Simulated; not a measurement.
All-electron atom: No19+ in [Hg] 5f3. All-electron calculation, Dirac Kohn-Sham, exchange-only PBE, spin-unpolarised, spherical densities, finite nucleus; open shells fill j = l - 1/2 first; Fermi nuclear charge, rms radius 5.9 fm (estimated from 0.836 A^(1/3) + 0.57 fm). Program: a radial shooting solver on a logarithmic mesh with Libxc functionals.

Normalised radial functions P(r) = r R(r) (large component), r in bohr:

r	5d3/2	5f5/2
0.0007472	0.0001	0.0000
0.001133	0.0002	0.0000
0.001717	0.0005	0.0000
0.002603	0.0012	0.0000
0.003946	0.0030	0.0000
0.005981	0.0077	0.0001
0.009067	0.0200	0.0003
0.01374	0.0509	0.0013
0.02083	0.1225	0.0052
0.03158	0.2658	0.0196
0.04788	0.4799	0.0669
0.07258	0.6173	0.1951
0.11	0.3259	0.4491
0.1668	-0.4823	0.7203
0.2528	-0.8144	0.5930
0.3832	0.3016	-0.2463
0.5809	1.4326	-1.1708
0.8806	0.9874	-1.1364
1.335	0.2043	-0.4241
2.024	0.0090	-0.0454
3.068	0.0000	-0.0007

5d3/2: eigenvalue -554.63 eV, 2 radial nodes at r = 0.132, 0.353 bohr, <r> = 0.661 bohr, 90 % of the charge inside 0.946 bohr. 5f5/2: eigenvalue -387.07 eV, 1 radial node at r = 0.348 bohr, <r> = 0.766 bohr, 90 % of the charge inside 1.12 bohr.

The run behind this took 0.19 s of wall time on one thread (processor not recorded).
